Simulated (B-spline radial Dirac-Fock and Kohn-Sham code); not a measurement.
## X-ray scattering factor of Sn¹⁶⁺

System: Sn¹⁶⁺, [Ar] 3d10 4s2 4p4.

The run's input, task.json:

```json
{"items": [{
  "Z": 50,
  "q": 16,
  "cfg": [[1, 0, 2], [2, 0, 2], [2, 1, 6], [3, 0, 2], [3, 1, 6], [3, 2, 10], [4, 0, 2], [4, 1, 4]],
  "A": 120,
  "rrms": 4.6519,
  "do": ["scatter"],
  "s": [0.0, 0.07, 0.09, 0.11, 0.14, 0.17, 0.21, 0.26, 0.32, 0.39, 0.48, 0.59, 0.73, 0.9, 1.11, 1.37, 1.68, 2.07, 2.55, 3.14, 3.87, 4.77, 5.87],
  "pz": [0, 0.1, 0.14, 0.21, 0.3, 0.44, 0.64, 0.93, 1.3, 1.9, 2.8, 4.1, 5.9, 8.6, 12.0, 18.0, 26.0, 38.0, 55.0, 79.0, 120.0],
  "hv_scatter": [1000, 2000, 5000, 17479.3, 20000, 50000, 500000, 1000000]
}]}
```

Run with: `python xray_run.py task.json out`

Method: Dirac-Fock densities. Computed with a radial atomic solver. f₀ is the Fourier transform of the spherical electron density, S the Waller-Hartree incoherent function, and s = sin θ/λ. The electron scattering factor follows from the Mott-Bethe formula f_e = 0.023934 Å⁻¹·(Z − f₀)/s².

| s (Å⁻¹) | f₀ | S | f_e (Å) |
| --- | --- | --- | --- |
| 0 | 34.000 | 0.000 | – |
| 0.07 | 33.776 | 0.234 | 79.244 |
| 0.09 | 33.632 | 0.384 | 48.364 |
| 0.11 | 33.454 | 0.567 | 32.729 |
| 0.14 | 33.124 | 0.901 | 20.607 |
| 0.17 | 32.726 | 1.298 | 14.306 |
| 0.21 | 32.097 | 1.908 | 9.716 |
| 0.26 | 31.177 | 2.769 | 6.664 |
| 0.32 | 29.921 | 3.886 | 4.693 |
| 0.39 | 28.321 | 5.227 | 3.411 |
| 0.48 | 26.185 | 6.909 | 2.474 |
| 0.59 | 23.651 | 8.811 | 1.812 |
| 0.73 | 20.768 | 10.963 | 1.313 |
| 0.9 | 17.857 | 13.224 | 0.950 |
| 1.11 | 14.937 | 15.614 | 0.681 |
| 1.37 | 11.971 | 18.151 | 0.485 |
| 1.68 | 9.223 | 20.712 | 0.346 |
| 2.07 | 6.997 | 23.300 | 0.240 |
| 2.55 | 5.604 | 25.670 | 0.163 |
| 3.14 | 4.685 | 27.720 | 0.110 |
| 3.87 | 3.746 | 29.457 | 0.074 |
| 4.77 | 2.731 | 30.830 | 0.050 |
| 5.87 | 1.906 | 31.801 | 0.033 |

f₀ starts at the number of electrons, 34, and has fallen to half at s ≈ 0.96 Å⁻¹. The sum of ⟨r²⟩ over the electrons is 6.237 bohr². For an ion f_e diverges as s goes to zero, because of the net charge.
